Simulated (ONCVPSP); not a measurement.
## thorium (Th) ONCV: all-electron and pseudo phase curves

```
Element                 : thorium (Th)
Generator               : ONCVPSP 4.0.1
Type                    : optimised norm-conserving Vanderbilt (ONCV)
Functional              : PBE
Relativity              : fully relativistic
Frozen core             : [Xe] 4f14 5d10
Valence charge          : 12
Reference configuration : 6s2 6p6 6d2 7s2
Partial waves           : 6s+7s: rc 2.95 bohr, ncon 4, nbas 8, qcut 3.6 1/bohr, 2 projectors; 6p: rc 2.70 bohr, ncon 5, nbas 10, qcut 5.5 1/bohr, 2 projectors, debl 2 Ha; 6d: rc 3.75 bohr, ncon 4, nbas 9, qcut 3.5 1/bohr, 3 projectors, debl 3.5 Ha; f scattering state at 0.3 Ha: rc 4.00 bohr, ncon 4, nbas 9, qcut 3 1/bohr, 1 projector
Local potential         : polynomial inside 2.45 bohr (lpopt 5, dvloc0 0 Ha)
Core correction         : none
```

Open shells are filled in proportion to 2j + 1.

In the f channel the program set the typed energies aside and used -0.125 Ha (j = l + 1/2; the other j can differ).

The phase is arctan(r·R′/R) of the radial function R(r), unwrapped; energies in Ha, scanned from -3 to 5 Ha. A pole is an energy at which the radial function vanishes at the test radius. The pseudo phase is shifted by a multiple of π to meet the all-electron one at the reference energy, and phase errors are pseudo minus all-electron; the curves can meet again beyond the range given. Levels narrower than the energy grid can be missing from the lists of poles.

```tsv
channel	radius (bohr)	reference energy (Ha)	poles, all-electron	poles, pseudo	unbroken range about the reference energy with phases within 0.05 rad	phase error 1 Ha above the reference energy (rad)
s	2.99	-0.16	-1.63, 1.39	-1.63, 1.30, 2.71	below 1.7	-0.005
p3/2	2.73	-0.78	-0.47, 3.31	-0.47, 3.28	below 4.6	-0.000
p1/2	2.73	-1.07	-0.89, 2.72	-0.89, 2.42, 4.15	below 2.5	-0.007
d5/2	3.80	-0.11	0.10, 1.84, 4.57	0.23, 3.97	-0.2 to 0.0	+2.424
d3/2	3.80	-0.12	0.06, 1.77, 4.47	0.17, 3.97	-0.2 to 0.0	+2.500
f7/2	4.06	-0.12	-0.11, 0.99, 2.71	-0.11, 1.88, 3.61	-0.1 to 0.0	+0.284
f5/2	4.06	-0.12	-0.13, 0.97, 2.68	-0.13, 1.88, 3.62	-0.2 to 0.0	+0.284
```

Phases in the d5/2 channel:

| E (Ha) | all-electron | pseudo |
| --- | --- | --- |
| -2.98 | 1.448 | 1.459 |
| -2.76 | 1.442 | 1.455 |
| -2.54 | 1.435 | 1.450 |
| -2.32 | 1.428 | 1.445 |
| -2.10 | 1.419 | 1.438 |
| -1.88 | 1.408 | 1.431 |
| -1.66 | 1.395 | 1.422 |
| -1.44 | 1.378 | 1.411 |
| -1.22 | 1.355 | 1.395 |
| -1.00 | 1.322 | 1.373 |
| -0.78 | 1.267 | 1.337 |
| -0.56 | 1.157 | 1.260 |
| -0.34 | 0.758 | 0.970 |
| -0.12 | -1.080 | -1.079 |
| 0.10 | -1.570 | -1.505 |
| 0.32 | -1.766 | -1.598 |
| 0.54 | -2.070 | -1.644 |
| 0.76 | -3.353 | -1.675 |
| 0.98 | -4.312 | -1.701 |
| 1.20 | -4.525 | -1.727 |
| 1.42 | -4.616 | -1.756 |
| 1.64 | -4.672 | -1.790 |
| 1.86 | -4.716 | -1.835 |
| 2.08 | -4.756 | -1.901 |
| 2.30 | -4.804 | -2.014 |
| 2.52 | -4.875 | -2.247 |
| 2.74 | -5.036 | -2.873 |
| 2.96 | -5.864 | -3.866 |
| 3.18 | -7.389 | -4.317 |
| 3.40 | -7.643 | -4.501 |
| 3.62 | -7.729 | -4.603 |
| 3.84 | -7.775 | -4.674 |
| 4.06 | -7.805 | -4.737 |
| 4.28 | -7.829 | -4.805 |
| 4.50 | -7.848 | -4.901 |
| 4.72 | -7.867 | -5.091 |
| 4.94 | -7.887 | -5.711 |

Time and hardware: the ONCVPSP run behind this took 7.2 s of wall time on one thread (processor not recorded).
